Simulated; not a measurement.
Species: Fm. Configuration: [Rn] 5f12 7s2. Calculated with a radial shooting solver on a logarithmic mesh with Libxc functionals: Dirac Kohn-Sham, PBE, spin-unpolarised, spherical densities, point nucleus; open shells are shared between the two j in proportion to 2j + 1; speed of light set to 205.554 atomic units (1.5 times the physical value, a model run).

Spin-orbit splittings of the eigenvalues, e(l+1/2) - e(l-1/2), with zeta = 2 splitting/(2l+1) and mean radii in bohr:

[
 {"shell": "2p", "occ.": "6", "splitting (eV)": "2024", "zeta (eV)": "1349", "<r> j=l-1/2": "0.04752", "<r> j=l+1/2": "0.05211"},
 {"shell": "3p", "occ.": "6", "splitting (eV)": "470.7", "zeta (eV)": "313.8", "<r> j=l-1/2": "0.1367", "<r> j=l+1/2": "0.1447"},
 {"shell": "3d", "occ.": "10", "splitting (eV)": "115.0", "zeta (eV)": "46.00", "<r> j=l-1/2": "0.1246", "<r> j=l+1/2": "0.1271"},
 {"shell": "4p", "occ.": "6", "splitting (eV)": "127.0", "zeta (eV)": "84.69", "<r> j=l-1/2": "0.3056", "<r> j=l+1/2": "0.3208"},
 {"shell": "4d", "occ.": "10", "splitting (eV)": "28.68", "zeta (eV)": "11.47", "<r> j=l-1/2": "0.3142", "<r> j=l+1/2": "0.3190"},
 {"shell": "4f", "occ.": "14", "splitting (eV)": "8.497", "zeta (eV)": "2.428", "<r> j=l-1/2": "0.3008", "<r> j=l+1/2": "0.3032"},
 {"shell": "5p", "occ.": "6", "splitting (eV)": "32.60", "zeta (eV)": "21.73", "<r> j=l-1/2": "0.6438", "<r> j=l+1/2": "0.6762"},
 {"shell": "5d", "occ.": "10", "splitting (eV)": "6.195", "zeta (eV)": "2.478", "<r> j=l-1/2": "0.7382", "<r> j=l+1/2": "0.7503"},
 {"shell": "5f", "occ.": "12", "splitting (eV)": "0.9669", "zeta (eV)": "0.2762", "<r> j=l-1/2": "1.052", "<r> j=l+1/2": "1.069"},
 {"shell": "6p", "occ.": "6", "splitting (eV)": "4.597", "zeta (eV)": "3.065", "<r> j=l-1/2": "1.598", "<r> j=l+1/2": "1.715"}
]

Cost: the calculation behind this needed 0.29 s of wall time on one thread (processor not recorded).
